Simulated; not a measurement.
Results of a calculation; reference values are marked as such.
Species: Mt I. Configuration: [Rn] 5f14 6d7 7s2 (a chosen configuration; the ground configuration is not known). Code: a radial shooting solver on a logarithmic mesh with Libxc functionals. Model: Dirac Kohn-Sham, PBE, spin-unpolarised, spherical densities, finite nucleus; open shells are shared between the two j in proportion to 2j + 1; Fermi nuclear charge, rms radius 6.02 fm (estimated from 0.836 A^(1/3) + 0.57 fm).

Normalised radial functions P(r) = r R(r) (large component), r in bohr:

```
   r/bohr * 6p1/2, o 5f5/2 (the largest magnitude, 1.26, reaches the edge; | marks zero, & curves that meet)
 0.001012                             o*
 0.001178                             o*
 0.001382                             o*
 0.001609                             o*
 0.001888                             o*
 0.002216                             o*
 0.002579                             o *
 0.003027                             o *
 0.003524                             o *
 0.004135                             o *
 0.004814                             o  *
 0.005649                             o  *
 0.006577                             o  *
 0.007718                             o   *
 0.009057                             o   *
  0.01054                             o    *
  0.01237                             o    *
   0.0144                             o    *
   0.0169                             o    *
  0.01968                             o    *
  0.02309                             o    *
  0.02688                             o   *
  0.03155                             |o*
  0.03702                             *o
   0.0431                           * |o
  0.05058                         *   | o
  0.05888                       *     |  o
   0.0691                      *      |   o
  0.08044                      *      |     o
   0.0944                        *    |       o
   0.1099                            *|          o
    0.129                             |  *         o
   0.1513                             |       *      o
   0.1762                             |         *    o
   0.2068                             |        *    o
   0.2407                             |   *      o
   0.2825                          *  |    o
   0.3288                   *       o |
   0.3859               *  o          |
   0.4492          o      *           |
   0.5272     o                  *    |
   0.6186  o                          |    *
   0.7202  o                          |              *
   0.8452      o                      |                      *
   0.9839          o                  |                        *
    1.155               o             |                      *
    1.344                   o         |                 *
    1.577                       o     |            *
    1.836                          o  |       *
    2.155                           o |   *
    2.529                            o| *
    2.944                             o*
    3.455                             &
    4.022                             &
     4.72                             &
    5.495                             &
    6.448                             &
    7.507                             &
    8.809                             &
```

6p1/2: eigenvalue -77.185 eV, 4 radial nodes at r = 0.0379, 0.115, 0.264, 0.573 bohr, <r> = 1.08 bohr, 90 % of the charge inside 1.54 bohr. 5f5/2: eigenvalue -52.032 eV, 1 radial node at r = 0.313 bohr, <r> = 0.768 bohr, 90 % of the charge inside 1.17 bohr.

Time and hardware: the calculation behind this took 0.28 s (wall time) on one thread (processor not recorded).
